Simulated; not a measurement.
`[F][In]([Cl])[SeH]` + `C#CO` → `OC#C[SeH]` + `[F][InH][Cl]`  (formal exchange of groups at the Se–In bond)

Isolated molecules relaxed with PBE0-D4/def2-TZVP; ΔE leaves out vibrations. CBS: MP2 limit from def2 TZ/QZ plus the TZ coupled-cluster correction, frozen cores. This one scheme is used for every species. Elements past krypton have def2 core potentials. For In, Se outer-core shells are correlated without core-valence functions, which leaves a few kJ/mol of doubt a bond. Scalar relativity is left out up to krypton. One conformer a species, not always the lowest.

```
             species  CCSD(T)/def2-SVP energy (Eh)
`[F][In]([Cl])[SeH]`                   -3148.84003
              `C#CO`                    -152.01864
         `OC#C[SeH]`                   -2551.80011
      `[F][InH][Cl]`                    -749.00334
```

Q: Work out ΔE.

A: ΔE = (-2551.80011) + (-749.00334) − (-3148.84003) − (-152.01864) = 0.05522 Eh = +1.50 eV. CCSD(T)/CBS gives +1.55 eV.

Largest T1 diagnostic among the species: 0.015.

In def2-TZVPP, CCSD(T) changes the Hartree–Fock value by −0.12 eV (the triples alone add −0.01 eV) and MP2 changes it by −0.09 eV. Leaving LDA and LC-ωPBE aside and taking each functional with its dispersion term where it has one, the values, not all of them listed here, spread over 0.19 eV, from B97M-V to BHLYP-D4. LDA lies −0.07 eV from PBE without D4. From r2SCAN to r2SCAN0 (25 % exact exchange), in def2-TZVPP and without D4, ΔE moves by +0.03 eV.

Wall times of runs on species here (4 to 6 atoms): LC-wPBE/def2-TZVPP single point (2 runs), 0.55 to 1.9 s each; BHLYP-D4/def2-TZVPP single point (4 runs), 0.55 to 2.3 s each; PBE0-D4/def2-TZVP relaxation (4 runs), 3.5 to 21 s each; PBE0-D4/def2-TZVP vibrational analysis (4 runs), 10 to 66 s each. They ran on 2 to 4 threads of AMD EPYC 7B13 or Arm Neoverse V2 (where recorded). Some hosts were shared with other jobs. The program was a development build.
